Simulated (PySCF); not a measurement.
What settings do to a single point of Lu(CN)3

The sound run of Lu(CN)3 (singlet in the valence; each metal's 4f electrons, 14 of them, lie in its core potential, out of spins and levels) uses PySCF 2.14.0, RKS r2SCAN, Lu lcecp-1-SVP with ECP60, C def2-SVP, N def2-SVP; non-relativistic Hamiltonian with scalar-relativistic core potentials where named; density fitting; no spin-orbit coupling, grid (50, 194), threshold 1e-8 Eh and 55 cycles, at the relaxed geometry:

```xyz
7

Lu    0.0000    0.0000    0.0000
C     2.2952    0.0000    0.0000
N     3.4664    0.0000    0.0000
C    -1.1476    1.9877    0.0000
N    -1.7332    3.0020    0.0000
C    -1.1476   -1.9877    0.0000
N    -1.7332   -3.0020    0.0000
```

There Lu1 has a Mulliken charge of 1.34 e and the dipole about the centre of mass is 0.00 D. Each run below changes one thing and starts from free metal ions and neutral atoms unless it says otherwise; with 55 cycles, smearing, a level shift and second-order steps follow where DIIS fails, and their cycles count. Energy shifts count from the sound run. On f atoms grids over 110 angular points are at least (60, 302).

```
                                               change    outcome  cycles  energy shift (eV)  largest force component (eV/Å)  charge on Lu1 (e)  dipole about the centre of mass (D)
start from the bare core Hamiltonian, limit 97 cycles  converged      13             0.0000                            0.01               1.34                                 0.00
                                       grid (99, 590)  converged       9            -0.0071                            0.01               1.34                                 0.00
```

(1) How does the run with this change end: all coordinates × 1.05?

Forces carry noise of the integration grid, about 0.01 to 0.03 eV/Å.

No frequency check is given that shows the relaxed geometry to be a minimum. An lcecp potential fixes the number of 4f electrons, so in runs with it no electron can move into or out of that shell.

Results:

(1) outcome converged, cycles 10, energy shift (eV) 0.75, largest force component (eV/Å) 5.66, charge on Lu1 (e) 1.42, dipole about the centre of mass (D) 0.00.

Timing: 5 timed runs behind this (inputs of 7 atoms) took 7.9 to 36 s of wall time each (median 18 s), on 2 threads of Arm Neoverse V1. The hosts were shared with other jobs.
